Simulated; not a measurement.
Reaction (substitution at a C–B bond): `C=CB(C)Cl` + `BN[SiH2][SiH3]` → `BN(C=C)[SiH2][SiH3]` + `CBCl`

Computed with an electronic-structure code on PBE0-D4/def2-TZVP structures; ΔE is electronic, products minus reactants. CCSD(T)/CBS is the MP2 limit (def2-TZVPP, def2-QZVPP) plus CCSD(T) − MP2 in def2-TZVPP, frozen cores. Functionals use def2-TZVPP. Each species was taken in one conformer, which may not be the lowest.

```
         level  ΔE (kJ/mol)  difference from CCSD(T)/CBS
       PBE0-D4         60.9                         -4.1
  CAM-B3LYP-D4         62.6                         -2.4
       ωB97X-V         62.6                         -2.4
        B2PLYP         67.3                          2.3
      PBE-QIDH         64.3                         -0.7
           PBE         63.6                         -1.4
        revPBE         68.6                          3.6
          BLYP         69.4                          4.4
  MP2/def2-SVP         60.7                         -4.3
MP2/def2-TZVPP         63.4                         -1.6
   CCSD(T)/CBS         65.0                            0
```

Problem. What do rigid-rotor, harmonic-oscillator terms from PBE0-D4/def2-TZVP frequencies (298.15 K, 1 bar) make of the CCSD(T)/CBS value? (Estimate.)

Solution. Computed: ΔZPE = -3.5 kJ/mol, ΔH = +60.6 kJ/mol, ΔS = -17 J/(mol·K), ΔG = +65.6 kJ/mol. Modes under 50 cm⁻¹ make the entropy rough.

Largest T1 diagnostic among the species: 0.014.

The D4 term adds −7.9 kJ/mol with B3LYP and −4.6 kJ/mol with PBE0; it sums over pairs of atoms, weighted by their polarisabilities, and B3LYP, whose exchange is more repulsive, gets the larger term. In def2-TZVPP, CCSD(T) changes the Hartree–Fock value by −11.5 kJ/mol (the triples alone add −2.3 kJ/mol) and MP2 changes it by −12.0 kJ/mol.

B3LYP here is the variant with VWN-RPA as its local correlation; programs differ in this.

CCSD(T)/CBS has its own doubt, a few kJ/mol and more with outer-core shells, so smaller differences from it don't rank the levels.

Wall times of runs on species here (7 to 16 atoms): PBE0-D4/def2-TZVPP single point (4 runs), 1.9 to 12 s each on 2 to 4 threads, plus one NVIDIA H100 GPU for one of the runs; PBE0-D4/def2-TZVP vibrational analysis (4 runs), 52 s to 2 min each on 2 to 4 threads, plus one NVIDIA H100 GPU for one of the runs. The processor was Arm Neoverse V2 (where recorded). Some hosts and some GPUs were shared, so the times are rough. The program was a development build.
